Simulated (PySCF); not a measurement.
Match the calculated data to a structure.

All candidates are C5H14OSi3.

- 13C NMR: chemical shifts (computed TMS as zero) by class: 89.0 (1 C), 75.9 (1 C), 29.5 (1 C), 23.8 (1 C), 13.7 (1 C) ppm [GIAO PBE0/pcSseg-1]
- NMR, other nuclei: isotropic shieldings of nuclei other than C and H, by class: 324 (1 O), 353 (1 Si), 393 (1 Si), 481 (1 Si) ppm [GIAO PBE0/pcSseg-1]
- Rotational structure: rotational constants A, B, C: 1.038, 0.631, 0.465 GHz [GFN2-xTB]
- 1H NMR: chemical shifts (computed TMS as zero) by class: 5.57 (1 H), 5.17 (3 H), 3.34 (3 H), 2.83 (1 H), 1.98 (1 H), 1.53 (1 H), 1.47 (1 H), 1.07 (3 H) ppm [GIAO PBE0/pcSseg-1]
- Dipole: 0.27 D [PBE0/pcSseg-1]

Gas-phase values; electronic properties from PySCF, density fitting. Levels stand in brackets. Isolated species at its GFN2-xTB geometry (one conformer only). GFN2-xTB frequencies show an imaginary mode (43i cm⁻¹), so this geometry is no minimum at that level. NMR classes are plain means over equivalent atoms (diastereotopic ones count apart unless rotation or inversion swaps them), as if these changed places fast.

Task: Which candidate is it?
A. `C#C[SiH2][SiH2]O[Si](C)(C)C`
B. `OCCC1=C(C[SiH3])[SiH2][SiH2]1`
C. `C#CC[C@@H](C)[Si@@H]([SiH3])O[SiH3]`
D. `C#CC[C@@H](C)[Si@H]([SiH3])O[SiH3]`
E. `O=CC([SiH3])([SiH3])[SiH2]C1CC1`

Result: C. It is `C#CC[C@@H](C)[Si@@H]([SiH3])O[SiH3]`. Numbering: `[CH:1]#[C:2][CH2:3][C@@H:4]([CH3:5])[Si@@H:6]([SiH3:7])[O:8][SiH3:9]`. Its formula, C5H14OSi3, gives 2 degrees of unsaturation: 0 rings and 2 π bonds in the structure found. 5 carbons fall into 5 classes; from least to most shielded: alkyne carbon [C2] (89.0 ppm), terminal alkyne carbon [C1] (75.9 ppm), sp3 carbon bound to silicon [C4] (29.5 ppm), propargylic carbon [C3] (23.8 ppm), methyl carbon [C5] (13.7 ppm). Hydrogen classes from least to most shielded: 1 H on an oxygen-bound silicon, Si6 (5.57 ppm), 3 H on an oxygen-bound silicon, Si9 (5.17 ppm), 3 H on an SiH3 silicon, Si7 (3.34 ppm), 1 H on a propargylic carbon, C3 (2.83 ppm), 1 H on a propargylic carbon, C3 (1.98 ppm), 1 H on an sp3 carbon bound to silicon, C4 (1.53 ppm), 1 H on a terminal alkyne carbon, C1 (1.47 ppm), 3 H on a methyl carbon, C5 (1.07 ppm, a mean of values up to 1.7 ppm apart in this geometry). The other shieldings belong to: 324 ppm, siloxane oxygen [O8]; 353 ppm, oxygen-bound silicon [Si6]; 393 ppm, oxygen-bound silicon [Si9]; 481 ppm, SiH3 silicon [Si7]. The optimised geometry has point group C1 and is an asymmetric top.

The others, at the same levels:
- `O=CC([SiH3])([SiH3])[SiH2]C1CC1` fails: it has 4 carbon classes against 5; its computed 13C shifts are 208.2 (1 C), 29.6 (1 C), 4.6 (2 C), -5.9 (1 C) ppm, 1H shifts are 9.73 (1 H), 4.11 (6 H), 4.02 (2 H), 0.68 (2 H), 0.17 (1 H), 0.15 (2 H) ppm and rotational constant A is 1.459 GHz (against 1.038 GHz).
- `C#CC[C@@H](C)[Si@H]([SiH3])O[SiH3]` fails: its computed 13C shifts are 88.0 (1 C), 77.7 (1 C), 27.5 (1 C), 23.5 (1 C), 19.2 (1 C) ppm, 1H shifts are 6.03 (1 H), 5.13 (3 H), 3.35 (3 H), 2.42 (1 H), 2.05 (1 H), 1.65 (1 H), 1.46 (1 H), 1.19 (3 H) ppm and rotational constant A is 1.226 GHz (against 1.038 GHz).
- `OCCC1=C(C[SiH3])[SiH2][SiH2]1` fails: its computed 13C shifts are 175.4 (1 C), 168.1 (1 C), 63.5 (1 C), 41.1 (1 C), 19.8 (1 C) ppm, 1H shifts are 4.73 (2 H), 4.70 (2 H), 3.93 (3 H), 3.89 (2 H), 2.58 (2 H), 2.31 (2 H), 1.06 (1 H) ppm and rotational constant A is 0.990 GHz (against 1.038 GHz).
- `C#C[SiH2][SiH2]O[Si](C)(C)C` fails: it has 3 carbon classes against 5; its computed 13C shifts are 106.8 (1 C), 84.6 (1 C), 3.1 (3 C) ppm, 1H shifts are 5.64 (2 H), 4.28 (2 H), 1.96 (1 H), 0.15 (9 H) ppm and rotational constant A is 1.349 GHz (against 1.038 GHz).

Each candidate is one conformer, not necessarily the lowest. The conformers computed, where there is a choice (atom-mapped SMILES and torsion angles):
- `[CH:1]#[C:2][CH2:3][C@@H:4]([CH3:5])[Si@@H:6]([SiH3:7])[O:8][SiH3:9]`: C2–C3–C4–C5 66°, C3–C4–Si6–Si7 -57°
- `[O:1]=[CH:2][C:3]([SiH3:4])([SiH3:5])[SiH2:6][CH:7]1[CH2:8][CH2:9]1`: O1–C2–C3–Si4 121°, C2–C3–Si6–C7 68°, C3–Si6–C7–C8 161°
- `[CH:1]#[C:2][CH2:3][C@@H:4]([CH3:5])[Si@H:6]([SiH3:7])[O:8][SiH3:9]`: C2–C3–C4–C5 175°, C3–C4–Si6–Si7 -65°, C4–Si6–O8–Si9 46°
- `[OH:1][CH2:2][CH2:3][C:4]1=[C:5]([CH2:6][SiH3:7])[SiH2:8][SiH2:9]1`: O1–C2–C3–C4 63°, C2–C3–C4–C5 -99°, C4–C5–C6–Si7 -90°, H–O1–C2–C3 -50°
- `[CH:1]#[C:2][SiH2:3][SiH2:4][O:5][Si:6]([CH3:7])([CH3:8])[CH3:9]`: C2–Si3–Si4–O5 76°, Si3–Si4–O5–Si6 -29°, Si4–O5–Si6–C7 106°

Time and hardware: 5 timed runs behind this (PBE0/pcSseg-1 NMR shielding; inputs of 23 atoms) took 1.8 to 2.4 min of wall time each (median 2 min), on one thread of Arm Neoverse N1. The hosts were shared with other jobs, which can slow a run.
